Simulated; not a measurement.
Values are calculated unless marked as measured or tabulated.
Q: Neutral roentgenium, 111 electrons, occupied as [Rn] 5f14 6d10 7s1 (a chosen configuration; the ground configuration is not known). Level of theory: Dirac Kohn-Sham, OLYP, spin-unpolarised, spherical densities, finite nucleus; Fermi nuclear charge, rms radius 6.05 fm (estimated from 0.836 A^(1/3) + 0.57 fm) (a radial shooting solver on a logarithmic mesh with Libxc functionals). Some entries of the table are withheld. Estimate them.

orbital  occ.  eigenvalue (eV)  r(max) (bohr)  <r> (bohr)
1s1/2       2        -186692.8       0.005413    0.009999
2s1/2       2        -37764.50            (1)     0.04099
2p1/2       2        -36803.62        0.02312     0.03187
2p3/2       4        -26508.19        0.03495     0.04508
3s1/2       2        -10085.28            (2)      0.1085
3p1/2       2        -9610.037        0.09223      0.1003
3p3/2       4        -7126.520         0.1152      0.1239
3d3/2       4        -6374.963        0.08709      0.1056
3d5/2       6        -5945.059        0.09273      0.1120
4s1/2       2        -2857.815         0.2246      0.2329
4p1/2       2        -2624.858         0.2188      0.2284
4p3/2       4        -1919.878         0.2608      0.2715
4d3/2       4        -1555.500         0.2468      0.2629
4d5/2       6        -1440.359         0.2577      0.2744
4f5/2       6        -961.4415         0.2108      0.2537
4f7/2       8        -927.6754         0.2154      0.2591
5s1/2       2        -728.0359         0.4480      0.4619
5p1/2       2        -624.2580         0.4521      0.4695
5p3/2       4        -423.8868         0.5317      0.5549
5d3/2       4        -272.2791            (3)      0.5882
5d5/2       6        -243.7264            (4)      0.6141
6s1/2       2        -125.0201         0.8935      0.9534
6p1/2       2         -88.3228         0.9399         (5)
5f5/2       6         -65.9479            (6)      0.7220
5f7/2       8         -60.0917            (7)      0.7398
6p3/2       4         -48.1973          1.138         (8)
7s1/2       1          -8.1193            (9)       2.576
6d3/2       4          -8.0808          1.393       1.749
6d5/2       6          -5.3079          1.488       1.932

A: 
(1) 2s1/2 r(max) (bohr): 0.03526
(2) 3s1/2 r(max) (bohr): 0.1014
(3) 5d3/2 r(max) (bohr): 0.5504
(4) 5d5/2 r(max) (bohr): 0.5731
(5) 6p1/2 <r> (bohr): 1.021
(6) 5f5/2 r(max) (bohr): 0.6204
(7) 5f7/2 r(max) (bohr): 0.6332
(8) 6p3/2 <r> (bohr): 1.265
(9) 7s1/2 r(max) (bohr): 2.147

The run behind this took 0.28 s on one thread (processor not recorded).
